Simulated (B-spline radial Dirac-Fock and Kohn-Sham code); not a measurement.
## Internal conversion coefficients of Lv at 513 keV

Z = 116 (livermorium), transition energy 513 keV. Method: a Dirac-Hartree-Slater potential of the neutral atom with a Latter tail (no hole, which puts coefficients of high multipoles low close above an edge), finite nucleus with surface currents. Computed with a radial B-spline solver. Subshells that would emit electrons below 1 keV are left out.

| subshell | electron energy (keV) | E1 | E3 | M1 | M4 | M5 |
| --- | --- | --- | --- | --- | --- | --- |
| K | 301.29 | 0.0198 | 0.156 | 1.58 | 4.02 | 5.37 |
| L1 | 469.07 | 0.00332 | 0.143 | 0.357 | 4.31 | 10.1 |
| L2 | 469.94 | 0.00158 | 0.475 | 0.0927 | 1.66 | 4.56 |
| L3 | 483.38 | 0.000386 | 0.0341 | 0.000467 | 2.11 | 9.58 |
| M1 | 501.08 | 0.000795 | 0.0444 | 0.0888 | 1.38 | 3.55 |
| M2 | 501.56 | 0.000414 | 0.145 | 0.0259 | 0.555 | 1.62 |
| M3 | 504.84 | 0.000114 | 0.0112 | 0.000143 | 0.776 | 3.72 |
| M4 | 505.64 | 3.79e-06 | 0.000326 | 5.09e-06 | 0.0233 | 0.137 |
| M5 | 506.18 | 3.70e-06 | 0.000229 | 2.72e-06 | 0.0111 | 0.117 |
| N1 | 509.51 | 0.000233 | 0.0139 | 0.0263 | 0.436 | 1.15 |
| N2 | 509.76 | 0.000122 | 0.0444 | 0.00775 | 0.174 | 0.513 |
| N3 | 510.70 | 3.45e-05 | 0.00352 | 4.37e-05 | 0.250 | 1.22 |
| N4 | 511.10 | 1.37e-06 | 0.000121 | 1.86e-06 | 0.00886 | 0.0525 |
| N5 | 511.25 | 1.34e-06 | 8.57e-05 | 9.85e-07 | 0.00424 | 0.0455 |
| N6 | 511.77 | 7.02e-09 | 3.20e-07 | 5.21e-09 | 1.85e-05 | 0.000240 |
| N7 | 511.81 | 9.90e-09 | 1.17e-07 | 6.77e-09 | 1.58e-06 | 6.94e-05 |
| total |  | 0.0269 | 1.10 | 2.19 | 16.1 | 42.9 |

Task: For a pure M1 transition, what fraction of decays emits a photon?

Result: 1/(1 + α) = 0.313 with the total α = 2.19; the total includes the outer subshells that are not listed.
